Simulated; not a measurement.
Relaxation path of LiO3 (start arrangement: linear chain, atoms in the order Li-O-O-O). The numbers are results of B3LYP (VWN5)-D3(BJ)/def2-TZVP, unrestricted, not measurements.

```xyz
4

Li     0.0000     0.0000    -2.3153
O      0.0000     0.0000    -0.7718
O      0.0000     0.0000     0.7718
O      0.0000     0.0000     2.3153
```
Charge 0, spin multiplicity 2.

Energy above the end point at the optimiser's evaluations (trial steps that it rejected included):

(evaluation, kcal/mol): (1, 69.37); (2, 65.27); (3, 57.96); (4, 32.99); (5, 12.47); (6, 6.17); (7, 2.58); (8, 0.62); (9, 0.20); (10, 0.04); (11, 0.03); (12, 0.00); (13, 0.00); (14, 0.00); (15, 0.00)

Distances along the way (Å):

| evaluation | O2–O3 |
|---|---|
| 1 | 1.54 |
| 3 | 1.60 |
| 6 | 2.40 |
| 9 | 2.91 |
| 12 | 3.22 |
| 15 | 3.29 |

Outcome: it ends as a complex of LiO + O2 (closest contact O2···O3 3.3 Å); not converged to a minimum (a soft mode at 16i cm⁻¹ is left) (C∞v). <S²> is 1.76 against 0.75 for a pure state, so the energy is that of a mixture of spin states. The multiplicity was held at 2; other spin states were not compared, and one may lie lower. Which piece holds the spin is not read from the run. Distances between the pieces and their soft modes are only loosely converged. Another start of this set ends 31.2 kcal/mol lower at this level (planar, 5 bonds (1 Li with 3 neighbours, 2 O with 2 neighbours, 1 O with 3 neighbours); C2v).
